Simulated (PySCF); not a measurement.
PySCF was given this input:
```python
from pyscf import gto, scf, dft

mol = gto.M(
    atom='''
Ge   -0.00000000   -0.00000000   -1.16521925
Ge    0.00000000    0.00000000    1.16521925
''',
    basis='6-31g*',
    spin=2,
    verbose=3,
)

mf = dft.UKS(mol)
mf.xc = 'wb97m_v'
mf = mf.density_fit(auxbasis='def2-universal-jkfit')
mf.kernel()
```

What does this run give for the HOMO energy (the highest occupied level of either spin)?


- HOMO energy: -7.12 eV

This value belongs to the state on which the SCF converged, which isn't shown to be the lowest.

Roughly what does it cost on one core?

about 50 core-seconds (a rough figure).
